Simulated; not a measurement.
Results of a calculation; reference values are marked as such.
All-electron atom: Cm V in [Rn] 5f(5/2: 5, 7/2: 1). Code: a radial shooting solver on a logarithmic mesh with Libxc functionals. Model: Dirac Kohn-Sham, BLYP, spin-unpolarised, spherical densities, finite nucleus; Fermi nuclear charge, rms radius 5.8153 fm.

Normalised radial functions P(r) = r R(r) (large component), r in bohr:

| r | 5d3/2 | 5d5/2 | 6p3/2 |
|---|---|---|---|
| 0.0008115 | 0.0001 | 0.0000 | 0.0010 |
| 0.00126 | 0.0002 | 0.0000 | 0.0023 |
| 0.001956 | 0.0004 | 0.0001 | 0.0050 |
| 0.003014 | 0.0011 | 0.0004 | 0.0107 |
| 0.004679 | 0.0029 | 0.0015 | 0.0225 |
| 0.007265 | 0.0081 | 0.0049 | 0.0450 |
| 0.01128 | 0.0226 | 0.0156 | 0.0834 |
| 0.01752 | 0.0604 | 0.0465 | 0.1359 |
| 0.0272 | 0.1490 | 0.1242 | 0.1755 |
| 0.04223 | 0.3145 | 0.2800 | 0.1320 |
| 0.06505 | 0.4997 | 0.4730 | -0.0511 |
| 0.101 | 0.4471 | 0.4651 | -0.2378 |
| 0.1568 | -0.1485 | -0.0797 | -0.0514 |
| 0.2435 | -0.7437 | -0.7169 | 0.3276 |
| 0.3781 | -0.1046 | -0.1922 | -0.0071 |
| 0.5871 | 1.1414 | 1.0633 | -0.4969 |
| 0.9115 | 1.1157 | 1.1438 | 0.1886 |
| 1.404 | 0.3719 | 0.4139 | 0.9119 |
| 2.18 | 0.0396 | 0.0492 | 0.6201 |
| 3.385 | 0.0009 | 0.0013 | 0.1354 |
| 5.256 | 0.0000 | 0.0000 | 0.0066 |

5d3/2: eigenvalue -166.94 eV, 2 radial nodes at r = 0.144, 0.392 bohr, <r> = 0.788 bohr, 90 % of the charge inside 1.14 bohr. 5d5/2: eigenvalue -155.93 eV, 2 radial nodes at r = 0.150, 0.404 bohr, <r> = 0.815 bohr, 90 % of the charge inside 1.18 bohr. 6p3/2: eigenvalue -59.670 eV, 4 radial nodes at r = 0.0591, 0.165, 0.376, 0.842 bohr, <r> = 1.67 bohr, 90 % of the charge inside 2.38 bohr.

Time and hardware: the run behind this took 0.26 s of wall time on one thread (processor not recorded).
